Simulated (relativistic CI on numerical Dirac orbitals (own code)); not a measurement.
# Inner-shell lines of Cn86+

These numbers are calculated, not measured: Dirac-Coulomb-Breit CI, KLI orbitals optimised for each configuration, a model potential for QED, unscaled Slater integrals (own radial code, finite nucleus).

CI space (outside the closed core 2s2 2p6 3s2 3p6): 1s²3d⁸, 1s3d⁸4p. Levels of other configurations are missing.

The table holds the strongest lines. The upper levels have an inner-shell vacancy. Auger decay, open to those above the ionisation limit, is not computed, and radiative decays to configurations outside the model are missing too. Absolute energies can be off by a few tenths of a per cent, so close lines can change order. LS names give the leading component, which can be well under half, for lower levels too. Brackets number the levels in order of energy.

```csv
E (eV),Upper,Lower,A (s⁻¹),gA (s⁻¹)
189545.8,1s3d⁸4p ³G°5 [10],1s²3d⁸ ³F4 [1],3.44e+15,3.78e+16
189547.6,1s3d⁸4p ³D°3 [13],1s²3d⁸ ¹D2 [2],3.42e+15,2.40e+16
189548.6,1s3d⁸4p ⁵D°4 [11],1s²3d⁸ ³F4 [1],3.20e+15,2.88e+16
189553.1,1s3d⁸4p ³D°3 [12],1s²3d⁸ ³F4 [1],3.47e+15,2.43e+16
189560.5,1s3d⁸4p ³H°5 [23],1s²3d⁸ ¹G4 [6],3.46e+15,3.80e+16
189563.0,1s3d⁸4p ⁵G°4 [20],1s²3d⁸ ³F3 [4],3.38e+15,3.04e+16
189568.4,1s3d⁸4p ³G°3 [21],1s²3d⁸ ³F3 [4],2.95e+15,2.06e+16
189569.0,1s3d⁸4p ³D°3 [24],1s²3d⁸ ³P2 [5],3.04e+15,2.13e+16
189571.3,1s3d⁸4p ³F°4 [28],1s²3d⁸ ¹G4 [6],3.13e+15,2.82e+16
189580.5,1s3d⁸4p ³G°3 [36],1s²3d⁸ ³F2 [8],3.44e+15,2.41e+16
189581.2,1s3d⁸4p ³G°3 [32],1s²3d⁸ ¹G4 [6],3.42e+15,2.39e+16
190606.7,1s3d⁸4p ³D°3 [44],1s²3d⁸ ³F4 [1],3.35e+15,2.34e+16
190608.7,1s3d⁸4p ³G°5 [45],1s²3d⁸ ³F4 [1],8.39e+15,9.23e+16
190610.3,1s3d⁸4p ³P°2 [55],1s²3d⁸ ¹D2 [2],7.43e+15,3.72e+16
190612.0,1s3d⁸4p ¹P°1 [59],1s²3d⁸ ¹S0 [3],8.71e+15,2.61e+16
190613.1,1s3d⁸4p ³D°3 [47],1s²3d⁸ ³F4 [1],4.33e+15,3.03e+16
190613.1,1s3d⁸4p ³D°3 [56],1s²3d⁸ ¹D2 [2],7.25e+15,5.07e+16
190613.3,1s3d⁸4p ³F°4 [48],1s²3d⁸ ³F4 [1],6.36e+15,5.73e+16
190614.5,1s3d⁸4p ¹P°1 [57],1s²3d⁸ ¹D2 [2],7.04e+15,2.11e+16
190620.6,1s3d⁸4p ³F°3 [72],1s²3d⁸ ¹G4 [6],4.58e+15,3.21e+16
190623.0,1s3d⁸4p ³F°4 [76],1s²3d⁸ ¹G4 [6],2.78e+15,2.51e+16
190625.0,1s3d⁸4p ⁵D°2 [63],1s²3d⁸ ³F3 [4],4.55e+15,2.28e+16
190627.8,1s3d⁸4p ³D°3 [74],1s²3d⁸ ³P2 [5],4.49e+15,3.14e+16
190627.9,1s3d⁸4p ³P°2 [75],1s²3d⁸ ³P2 [5],7.01e+15,3.51e+16
190629.0,1s3d⁸4p ³G°4 [65],1s²3d⁸ ³F3 [4],5.63e+15,5.07e+16
190630.1,1s3d⁸4p ¹H°5 [82],1s²3d⁸ ¹G4 [6],7.71e+15,8.48e+16
190630.8,1s3d⁸4p ³F°3 [67],1s²3d⁸ ³F3 [4],4.53e+15,3.17e+16
190631.7,1s3d⁸4p ³D°1 [79],1s²3d⁸ ³P2 [5],6.72e+15,2.02e+16
190632.7,1s3d⁸4p ³D°2 [87],1s²3d⁸ ³P1 [7],6.21e+15,3.10e+16
190633.3,1s3d⁸4p ³D°1 [88],1s²3d⁸ ³P1 [7],8.65e+15,2.59e+16
190635.9,1s3d⁸4p ³G°3 [85],1s²3d⁸ ¹G4 [6],2.90e+15,2.03e+16
190640.2,1s3d⁸4p ¹G°4 [89],1s²3d⁸ ¹G4 [6],5.66e+15,5.09e+16
190649.8,1s3d⁸4p ¹P°1 [99],1s²3d⁸ ³P0 [9],8.70e+15,2.61e+16
190652.2,1s3d⁸4p ³F°2 [96],1s²3d⁸ ³F2 [8],5.43e+15,2.71e+16
190654.3,1s3d⁸4p ³G°3 [97],1s²3d⁸ ³F2 [8],7.19e+15,5.03e+16
```

Cost: the calculation behind this took 0.15 s on one thread (processor not recorded).
